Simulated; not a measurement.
Neutral actinium, configuration [Rn] 6d1 7s2.

Calculated with a radial shooting solver on a logarithmic mesh with Libxc functionals: scalar-relativistic Kohn-Sham, r2SCAN, spin-polarised, spherical densities, finite nucleus; open shells are filled with parallel spins first (spin-orbit coupling, left out, can overturn this in heavy ions); meta-GGA in the generalised Kohn-Sham scheme; Fermi nuclear charge, rms radius 5.6697 fm; hard spherical wall at 12 bohr.

Energy parts (hartree):
total: -25694.5411
kinetic: 29796.8870
electron-nucleus: -64680.1574
Hartree: 9633.9177
exchange-correlation: -445.1883

Orbitals (lengths in bohr, moments of r in powers of bohr):
orbital,occ.,eigenvalue (hartree),<1/r>
1s down,1,-3936.359,115.7
1s up,1,-3936.359,115.7
2s up,1,-727.9986,27.27
2s down,1,-727.9980,27.27
2p up,3,-611.5499,23.16
2p down,3,-611.5494,23.16
3s up,1,-182.0638,10.09
3s down,1,-182.0637,10.09
3p up,3,-149.3254,8.917
3p down,3,-149.3252,8.917
3d up,5,-119.3258,8.295
3d down,5,-119.3255,8.295
4s up,1,-45.54712,4.379
4s down,1,-45.54678,4.379
4p up,3,-34.79764,3.888
4p down,3,-34.79738,3.888
4d up,5,-23.40286,3.508
4d down,5,-23.40251,3.508
4f up,7,-11.16494,3.152
4f down,7,-11.16450,3.152
5s up,1,-9.80786,1.934
5s down,1,-9.80622,1.934
5p up,3,-6.56971,1.675
5p down,3,-6.56821,1.675
5d up,5,-3.00529,1.372
5d down,5,-3.00422,1.371
6s up,1,-1.52890,0.8121
6s down,1,-1.52539,0.8155
6p up,3,-0.76972,0.6478
6p down,3,-0.75653,0.6542
7s up,1,-0.15362,0.2915
7s down,1,-0.13689,0.2785
6d up,1,-0.08796,0.3703
6d down,0,-0.06338,0.3630
7p up,0,-0.03764,0.2179
7p down,0,-0.02892,0.2143
7d up,0,0.08567,0.1858
7d down,0,0.11477,0.2150

The highest occupied level is 6d up at -2.394 eV. Summed over all electrons, <r^2> = 111.4 bohr^2, which gives a Langevin (diamagnetic) susceptibility term of -88.2 x 10^-6 cm^3/mol. The pressure on the wall is 0.00885 GPa. The spin density at the nucleus is 5.25 e/bohr^3 (1s 0.12, 2s -0.36, 3s 0.01, 4s 0.45, 5s -0.29, 6s -9.37, 7s 14.69). Spin moment in Bohr magnetons: 1. The electron density at the nucleus is 5.308e+06 e/bohr^3 (large components only).

Timing: the run behind this needed 0.28 s of wall time on one thread (processor not recorded).
